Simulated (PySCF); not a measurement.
Assignment exercise: C6H11NSi2

Bonds (- single, = double, # triple, : aromatic): Si1-N2, N2-Si3, Si3-C4, C4:C5, C5:C6, C6:C7, C7:C8, C8:C9, C9:C4. Si1 carries H10, H11, H12; N2 carries H13; Si3 carries H14, H15; C5 carries H16; C6 carries H17; C7 carries H18; C8 carries H19; C9 carries H20.

Theory: shieldings: GIAO PBE0/pcSseg-1, coordinates at the GFN2-xTB level, in PySCF 2.14 (relativity neglected, rapidly exchanging positions averaged, no solvent, a single conformation).

Referencing at the same level of theory: ¹³C (σref 186.93) and ¹H (σref 31.72) against TMS.

Task: Assign these signals to the numbered atoms. ¹³C{¹H} NMR (computed): δ 139.9, 139.9, 136.2, 133.4.

Result: 
139.9 → C4, substituted aromatic carbon
139.9 → C5/C9, aromatic CH: the aromatic region
136.2 → C7, aromatic CH
133.4 → C6/C8, aromatic CH

C4 and C5/C9 lie closer than the usual error of such a calculation, so a measured spectrum could show them in the other order.

Task: Assign these signals to the numbered atoms. ¹H NMR (300 MHz, computed): δ 7.94 (d, 2H), 7.72 (m, 1H), 7.69 (m, 2H), 5.38 (s, 2H), 4.87 (s, 3H), -0.27 (br s, 1H).

Result: 
7.94 → H16/H20, hydrogen on an aromatic CH: ring-current deshielding
7.72 → H18, hydrogen on an aromatic CH
7.69 → H17/H19, hydrogen on an aromatic CH
5.38 → H14/H15, hydrogen on a silicon bonded to C, N
4.87 → H10/H11/H12, hydrogen on a silicon bonded to N
-0.27 → H13, hydrogen on a nitrogen bonded to 2 Si: labile proton, position sensitive to the medium

H18 and H17/H19 lie closer than the usual error of such a calculation, so a measured spectrum could show them in the other order.

OH/NH shifts are gas-phase values; hydrogen bonding in solution moves them, usually downfield. Shifts are as computed. Against solution values, carbons near 30 ppm lie about +3 ppm off and those near 130 ppm about +5 ppm. Of 1211 compounds with measured shifts, 218 miss one by over three times the rms of a fit or turn the order of signals round; such compounds aren't used in these exercises. No couplings were computed; multiplicities are counted from neighbouring protons, with m where these are inequivalent, close in shift, in a saturated or five-membered ring or joined by F or P, and br s for small geminal =CH2 splittings.

Cost: the PBE0/pcSseg-1 NMR shielding run behind this (20 atoms in its input) took 48 s of wall time on one thread of Arm Neoverse V2, with a peak memory of 0.93 GiB. The host was shared with other jobs.
